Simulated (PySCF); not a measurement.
**Spin–spin couplings to the heavy atom in SMILES [N+]([AlH2-][N]=C)#[C][SnH3], C2H7AlN2Sn**

Geometry:
```tsv
atom	x (Å)	y (Å)	z (Å)
C1	-1.445	0.737	1.251
N2	-1.779	-0.386	0.832
Al3	-0.996	-1.844	0.018
N4	0.847	-0.979	0.006
C5	1.572	-0.104	0.235
Sn6	2.820	1.583	0.704
H7	-0.389	1.147	1.202
H8	-2.158	1.450	1.718
H9	-1.356	-1.999	-1.526
H10	-0.818	-3.109	0.968
H11	4.369	1.134	0.164
H12	2.699	1.731	2.391
H13	2.134	2.864	-0.174
```

[PySCF 2.14.0: indirect couplings; PBE0/pcJ-1 (dyall-v2z on Sn, pcJ-1 with s functions decontracted on Al), no solvent, finite nuclei, structure from PBE0-D3(BJ)/def2-SVP]

Non-relativistic values:
```json
{"coupling": "1J(119Sn,13C)", "atoms": "Sn6 – C5", "J (Hz)": "-257.2"}
{"coupling": "1J(119Sn,1H)", "atoms": "Sn6 – H11/H12/H13", "J (Hz)": "-1784.4"}
{"coupling": "2J(119Sn,15N)", "atoms": "Sn6 – N4", "J (Hz)": "-7.6"}
{"coupling": "3J(119Sn,27Al)", "atoms": "Sn6 – Al3", "J (Hz)": "-5.0"}
{"coupling": "4J(119Sn,15N)", "atoms": "Sn6 – N2", "J (Hz)": "-0.5"}
{"coupling": "4J(119Sn,1H)", "atoms": "Sn6 – H9/H10", "J (Hz)": "1.5"}
{"coupling": "5J(119Sn,13C)", "atoms": "Sn6 – C1", "J (Hz)": "-5.9"}
{"coupling": "6J(119Sn,1H)", "atoms": "Sn6 – H7", "J (Hz)": "6.7"}
{"coupling": "6J(119Sn,1H)", "atoms": "Sn6 – H8", "J (Hz)": "7.4"}
```

Task: What do two-component X2C with spin–orbit coupling give?

Result: 
| coupling | atoms | with spin–orbit (Hz) |
| --- | --- | --- |
| 1J(119Sn,13C) | Sn6 – C5 | -174.8 |
| 1J(119Sn,1H) | Sn6 – H11/H12/H13 | -2371.6 |
| 2J(119Sn,15N) | Sn6 – N4 | -18.1 |
| 3J(119Sn,27Al) | Sn6 – Al3 | -5.5 |
| 4J(119Sn,15N) | Sn6 – N2 | -0.7 |
| 4J(119Sn,1H) | Sn6 – H9/H10 | 1.1 |
| 5J(119Sn,13C) | Sn6 – C1 | -7.0 |
| 6J(119Sn,1H) | Sn6 – H7 | 7.7 |
| 6J(119Sn,1H) | Sn6 – H8 | 8.8 |

The largest listed coupling, 1J(119Sn,1H), ends at 1.33 times its non-relativistic value. Couplings to Al carry a basis uncertainty of about 7 % in this double-zeta set. Equivalent partners are averaged, as under fast rotation.

Of two timed runs behind this (inputs of 13 atoms), the shorter needed 3.2 min of wall time and the longer 4.3 min, on one thread of Arm Neoverse V2. The hosts were shared, so the times are rough.
